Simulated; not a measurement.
A set of 12 reactions (group exchange), with CCSD(T)/CBS values in kJ/mol:

```tsv
reaction	ΔE
`C[S][Zn][NH2]` + `C#CF` → `C[S][Zn][F]` + `C#CN`	-141.1
`O[SiH]([SiH3])Cl` + `CC=O` → `O=CC[SiH](O)Cl` + SiH₄	-15.3
`CCCCCCCCCCO` + `CCC` → `CCCCCCCCCCCC` + CH₃OH	14.0
`[NH2][Ga]([SH])[SH]` + `COCF` → `[NH2][Ga]([F])[SH]` + `COCS`	-5.3
`C[Se][SiH2]O` + SiH₄ → `C[Se][SiH3]` + `O[SiH3]`	8.7
`CN[CH2][SnH3]` + `CCOC` → `CC[O][SnH3]` + `CCNC`	-90.0
`FB[SiH2]Cl` + `CCCCCCCO` → `OCB(F)[SiH2]Cl` + `CCCCCC`	-35.9
`C[NH][Ga]([F])[F]` + `COC(O)S` → `C[O][Ga]([F])[F]` + `CNC(O)S`	-7.1
`O=CC[SiH2]O` + `BN` → `NB[SiH2]O` + `CC=O`	38.2
`O[SiH2]C(F)Cl` + `CC(=O)F` → `F[SiH2]C(F)Cl` + `CC(=O)O`	-57.9
`C[SiH](F)[SeH]` + `[CH3][Al]([OH])[F]` → `[OH][Al]([F])[CH2][SeH]` + `C[SiH2]F`	114.4
`C#C[Se][SiH3]` + GeH₄ → `[SiH3][Se][GeH3]` + `C#C`	-101.9
```

Program: an electronic-structure code. Geometries: PBE0-D4/def2-TZVP. ΔE: electronic, gas phase. CCSD(T)/CBS adds triple-zeta CCSD(T) − MP2 to the extrapolated MP2 energy (def2 sets, frozen cores). This one scheme is used for every species. Functionals use def2-TZVPP. B3LYP here is the variant with VWN-RPA as its local correlation; programs differ in this. Elements past krypton have def2 core potentials. For Ga, Ge, Se, Sn outer-core shells are correlated without core-valence functions, which leaves a few kJ/mol of doubt a bond. Scalar relativity is left out up to krypton. Each species was taken in one conformer, which may not be the lowest. Close contacts that the SMILES don't draw, and that count in the energies: Se···Al 2.74 Å in `[OH][Al]([F])[CH2][SeH]`.

Task: Give the mean, mean absolute and largest difference (level minus CCSD(T)/CBS, kJ/mol) for: ωB97M-V, B2PLYP, PBE, r2SCAN, PBE0, B3LYP, HF/def2-TZVPP, MP2/def2-TZVPP, SCS-MP2/def2-TZVPP, CCSD/def2-TZVPP, MP2/def2-QZVPP, SCS-MP2/def2-QZVPP, HF/CBS(def2), CCSD/CBS(def2). (Best estimate.)

Result: Computed: 
| level | mean | mean absolute | largest |
| --- | --- | --- | --- |
| ωB97M-V | 1.4 | 3.2 | -5.9 |
| B2PLYP | 1.0 | 2.2 | 8.1 |
| PBE | 3.2 | 6.3 | 13.9 |
| r2SCAN | 1.5 | 2.9 | 7.2 |
| PBE0 | 2.7 | 4.7 | 10.1 |
| B3LYP | 2.0 | 3.7 | 9.8 |
| HF/def2-TZVPP | 0.2 | 5.4 | -13.6 |
| MP2/def2-TZVPP | 0.2 | 3.7 | -9.0 |
| SCS-MP2/def2-TZVPP | 0.0 | 3.8 | 8.5 |
| CCSD/def2-TZVPP | 0.9 | 2.6 | 5.5 |
| MP2/def2-QZVPP | -0.7 | 2.7 | -7.6 |
| SCS-MP2/def2-QZVPP | -0.9 | 3.0 | -5.9 |
| HF/CBS(def2) | -0.6 | 5.9 | -18.5 |
| CCSD/CBS(def2) | -0.2 | 1.4 | -3.3 |

The largest T1 diagnostic in the set is 0.015, for `C[S][Zn][F]` (customary mark 0.02).

CCSD(T)/CBS is a level of theory with its own doubt, and the functionals carry their triple-zeta basis error, so these figures describe this set and don't rank the functionals.

Wall-clock times of runs on species here (4 to 38 atoms): PBE0-D4/def2-TZVPP single point (46 runs), 0.4 to 9 s each on 2 to 11 threads, plus one NVIDIA H100 GPU for 4 of the runs; wB97M-V/def2-TZVPP single point (46 runs), 1.1 to 26 s each on 2 to 11 threads, plus one NVIDIA H100 GPU for 4 of the runs; CCSD(T)/def2-QZVPP single point (9 runs), 10 s to 2.9 min each on 2 threads, plus one NVIDIA H100 GPU for 3 of the runs; PBE0-D4/def2-TZVP vibrational analysis (34 runs), 6 s to 5.2 min each on 2 to 4 threads. They ran on various AMD EPYC, Arm Neoverse and Intel Xeon processors (where recorded). Some hosts and some GPUs were shared, and the program was a development build.
